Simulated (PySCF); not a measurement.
# Computed vibrations of [Ce(CN)3]+

[Ce(CN)3]+ (singlet). PySCF 2.14.0, RKS PBE0, Ce lcecp-2-SVP with ECP46, C def2-SVP, N def2-SVP; non-relativistic Hamiltonian with scalar-relativistic core potentials where named; density fitting; no spin-orbit coupling. Central differences of gradients.

```xyz
7

Ce    0.0000    0.0000    0.0000
C     2.2769    0.0000    0.0000
N     3.4466    0.0000    0.0000
C    -1.1384    1.9718    0.0000
N    -1.7234    2.9849    0.0000
C    -1.1384   -1.9718    0.0000
N    -1.7233   -2.9849    0.0000
```

Run from Python with OMP_NUM_THREADS=2. Where DIIS fails, smearing, a level shift and second-order steps follow.
It took 28 s on 2 threads of AMD EPYC 9B45 (Zen 5), with other jobs on the host.

(1) What are the harmonic wavenumbers and infrared intensities?

(2) Is this a minimum?

Results:

(1) Modes are labelled in D3h; negative numbers are unstable modes, those under 60 cm⁻¹ near the noise; a finer grid moves soft modes by up to 10 cm⁻¹.
```tsv
cm⁻¹	km/mol	symmetry
-98	–	a2''
54	4.9	e'
54	4.9	e'
78	0.4	a2''
121	0.0	e''
121	0.0	e''
156	0.0	a2'
289	0.1	e'
289	0.1	e'
406	0.0	a1'
444	151.0	e'
444	151.0	e'
2254	488.5	e'
2254	488.5	e'
2269	0.0	a1'
```

(2) No: 1 unstable; the lowest moves the atoms so:
```
Ce   0.00  0.00 -0.19
C    0.00  0.00  0.54
N    0.00  0.00  0.18
C    0.00  0.00  0.54
N    0.00  0.00  0.18
C    0.00  0.00  0.54
N    0.00  0.00  0.18
```
